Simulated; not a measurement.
Neutral krypton, 36 electrons, occupied as [Kr]. Method: Dirac Kohn-Sham, PBE, spin-unpolarised, spherical densities, point nucleus; computed with a radial shooting solver on a logarithmic mesh with Libxc functionals.

Unscreened Slater integrals over Kohn-Sham orbitals (hartree). Large and small components are both included.

integral            value
F0(4p3/2,4p3/2)   0.46245
F2(4p3/2,4p3/2)   0.23712
F0(4p3/2,4p1/2)   0.46809
G2(4p3/2,4p1/2)   0.23991
F0(4p3/2,4s1/2)   0.50918
G1(4p3/2,4s1/2)   0.33001
F0(4p3/2,3d5/2)   0.61208
F2(4p3/2,3d5/2)   0.11892
G1(4p3/2,3d5/2)  0.038211
G3(4p3/2,3d5/2)  0.035320
F0(4p1/2,4p1/2)   0.47396
F0(4p1/2,4s1/2)   0.51683
G1(4p1/2,4s1/2)   0.33952
F0(4p1/2,3d5/2)   0.62582
G3(4p1/2,3d5/2)  0.037419
F0(4s1/2,4s1/2)   0.57375
F0(4s1/2,3d5/2)   0.73631
G2(4s1/2,3d5/2)  0.060441
F0(3d5/2,3d5/2)    1.6445
F2(3d5/2,3d5/2)   0.79044
F4(3d5/2,3d5/2)   0.49794

The run behind this needed 0.1 s on one thread (processor not recorded).
